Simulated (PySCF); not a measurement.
Method: TPSSh-D3(BJ)/def2-TZVP // B3LYP-D3(BJ)/def2-TZVP in PySCF. Gas-phase values, no solvent. One relaxed conformer stands for a flexible species; it need not be the lowest. Delta-SCF ions had no search for a lower state. Excitations are Tamm–Dancoff values on a coarser integration grid. The basis has no diffuse functions, so Rydberg states are missing or too high.

Reference species (SMILES): `FCC1=CC=C1` (F–C–C–C torsion 124°) (neutral, multiplicity 1).

```
Quantity                                 Result
--------------------------------------  -------
vertical ionisation energy (Delta-SCF)  7.89 eV
T1 excitation (TDA)                     1.29 eV
```

Changed species: `FC1=CC=CC1`.

Task: Predict the effect on the vertical ionisation energy (Delta-SCF) and T1 excitation (TDA).

Result: the vertical ionisation energy (Delta-SCF) increases by 0.41 eV, to 8.30 eV; the T1 excitation (TDA) rises by 1.75 eV, to 3.04 eV.
